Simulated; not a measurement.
The numbers below are computed, except where a source is named.
All-electron atom: the seaborgium ion Sg4+ in [Rn] 5f14 6d1 7d1 (not the ground configuration).

Level of theory: Dirac Kohn-Sham, exchange-only PBE, spin-unpolarised, spherical densities, finite nucleus; open shells fill j = l - 1/2 first; Fermi nuclear charge, rms radius 5.97 fm (estimated from 0.836 A^(1/3) + 0.57 fm) (a radial shooting solver on a logarithmic mesh with Libxc functionals).

Energy parts (eV):
| part | energy |
|---|---|
| total | -1108454.28 |
| kinetic | 1495334.81 |
| electron-nucleus | -2984950.95 |
| Hartree | 398048.99 |
| exchange | -16887.14 |

Orbitals (lengths in bohr, moments of r in powers of bohr; r(max) is where P^2 peaks):
| orbital | occ. | eigenvalue (eV) | <r> | r(max) | small-component weight |
|---|---|---|---|---|---|
| 1s1/2 | 2 | -165163.4 | 0.01088 | 0.006081 | 1.79e-01 |
| 2s1/2 | 2 | -32717.55 | 0.04470 | 0.03845 | 4.35e-02 |
| 2p1/2 | 2 | -31786.93 | 0.03523 | 0.02596 | 4.40e-02 |
| 2p3/2 | 4 | -23815.99 | 0.04757 | 0.03692 | 3.45e-02 |
| 3s1/2 | 2 | -8653.492 | 0.1176 | 0.1098 | 1.52e-02 |
| 3p1/2 | 2 | -8208.181 | 0.1093 | 0.1004 | 1.53e-02 |
| 3p3/2 | 4 | -6305.486 | 0.1313 | 0.1218 | 1.25e-02 |
| 3d3/2 | 4 | -5607.327 | 0.1122 | 0.09254 | 1.24e-02 |
| 3d5/2 | 6 | -5260.434 | 0.1184 | 0.09793 | 1.17e-02 |
| 4s1/2 | 2 | -2418.593 | 0.2528 | 0.2432 | 5.83e-03 |
| 4p1/2 | 2 | -2205.513 | 0.2488 | 0.2377 | 5.74e-03 |
| 4p3/2 | 4 | -1675.731 | 0.2898 | 0.2774 | 4.66e-03 |
| 4d3/2 | 4 | -1342.063 | 0.2820 | 0.2636 | 4.44e-03 |
| 4d5/2 | 6 | -1251.758 | 0.2933 | 0.2741 | 4.20e-03 |
| 4f5/2 | 6 | -812.4200 | 0.2738 | 0.2262 | 3.85e-03 |
| 4f7/2 | 8 | -786.5064 | 0.2791 | 0.2307 | 3.76e-03 |
| 5s1/2 | 2 | -619.9745 | 0.5066 | 0.4889 | 2.12e-03 |
| 5p1/2 | 2 | -528.1733 | 0.5180 | 0.4957 | 2.01e-03 |
| 5p3/2 | 4 | -383.6889 | 0.6018 | 0.5726 | 1.58e-03 |
| 5d3/2 | 4 | -249.7174 | 0.6469 | 0.5984 | 1.35e-03 |
| 5d5/2 | 6 | -228.7241 | 0.6740 | 0.6214 | 1.26e-03 |
| 5f5/2 | 6 | -76.2509 | 0.8467 | 0.6974 | 8.06e-04 |
| 5f7/2 | 8 | -72.5193 | 0.8690 | 0.7119 | 7.70e-04 |
| 6s1/2 | 2 | -134.6967 | 1.079 | 1.000 | 5.60e-04 |
| 6p1/2 | 2 | -104.6929 | 1.170 | 1.065 | 4.73e-04 |
| 6p3/2 | 4 | -78.6691 | 1.402 | 1.266 | 3.30e-04 |
| 6d3/2 | 1 | -44.8391 | 1.808 | 1.561 | 1.91e-04 |
| 6d5/2 | 0 | -42.6099 | 1.893 | 1.638 | 1.74e-04 |
| 7s1/2 | 0 | -42.1230 | 2.406 | 2.242 | 1.23e-04 |
| 7p1/2 | 0 | -34.3191 | 2.704 | 2.511 | 9.95e-05 |
| 7p3/2 | 0 | -29.3906 | 3.109 | 2.914 | 8.00e-05 |
| 7d3/2 | 1 | -20.1074 | 4.014 | 3.842 | 5.45e-05 |
| 7d5/2 | 0 | -19.5476 | 4.129 | 3.964 | 5.22e-05 |

The highest occupied level is 7d3/2 at -20.107 eV. The configuration is held as typed, so some empty levels lie below it. The electron density at the nucleus is 2.052e+07 e/bohr^3. Summed over all electrons, <r^2> = 59.30 bohr^2, which gives a Langevin (diamagnetic) susceptibility term of -47 x 10^-6 cm^3/mol. The density falls to 0.001 e/bohr^3 at r = 4.67 bohr.

The calculation behind this took 0.3 s (wall time) on one thread (processor not recorded).
